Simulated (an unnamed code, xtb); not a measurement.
## Relaxing a trial structure of C2H8NSb

The starting geometry of this gas-phase singlet was built from a drawn formula by distance geometry and a force field; its bonds are those of `[CH2-][N@H+](C)[SbH2]`.

```yaml
atoms:
  - { symbol: C, position_ang: [0.6024, -0.6049, -0.2817] }
  - { symbol: C, position_ang: [-1.6587, -1.2557, -0.8023] }
  - { symbol: N, position_ang: [-0.7686, -0.1420, -0.3883] }
  - { symbol: Sb, position_ang: [-0.8953, 1.4162, -1.8147] }
  - { symbol: H, position_ang: [0.7383, -1.4361, 0.4885] }
  - { symbol: H, position_ang: [1.2202, 0.2509, -0.0038] }
  - { symbol: H, position_ang: [-1.1027, 0.1568, 0.5282] }
  - { symbol: H, position_ang: [-2.6971, -0.9321, -0.9527] }
  - { symbol: H, position_ang: [-1.2982, -1.7127, -1.8349] }
  - { symbol: H, position_ang: [-1.5999, -2.0936, -0.0639] }
  - { symbol: H, position_ang: [-0.7113, 0.2763, -3.1545] }
  - { symbol: H, position_ang: [-2.6623, 1.3518, -1.8283] }
```

**Question.** Where would you expect an optimisation with r2SCAN-D4/def2-SVP to take it?

**Answer.** It rearranges to `CN[CH2][SbH2]`. Contacts that open: N3–Sb4 (2.12 → 3.13 Å). Contacts that close: C1–Sb4 (2.95 → 2.23 Å).

The energy falls by 3.06 eV over 20 steps:

```
step  E − E(last) (eV)
   1             3.060
   3             2.361
   5             2.024
   7             1.413
   9             0.318
  12             0.087
  14             0.026
  16             0.003
  18             0.000
  20             0.000
```

Final geometry (Å):

```xyz
12

C     0.0719    0.0388   -0.4159
C    -1.8453   -1.4558   -0.5797
N    -1.2408   -0.3068    0.0544
Sb    0.1531    1.1015   -2.3706
H     0.7702   -0.8230   -0.5301
H     0.5403    0.7461    0.2868
H    -1.2285   -0.4227    1.0669
H    -2.8083   -1.6834   -0.0978
H    -2.0517   -1.2352   -1.6403
H    -1.2180   -2.3770   -0.5541
H    -0.6164   -0.1736   -3.2285
H    -1.3598    1.8660   -2.0997
```

From the same start GFN2-xTB ends elsewhere, differing in C1–Sb4 (3.59 against 2.23 Å here).

The end wasn't checked by frequencies. Atoms past krypton carry core potentials, without spin–orbit terms. Run with the unnamed code, 60 s on 2 threads of Intel(R) Xeon(R) Platinum 8259CL CPU @ 2.50GHz (Skylake/Cascade Lake) (shared host).
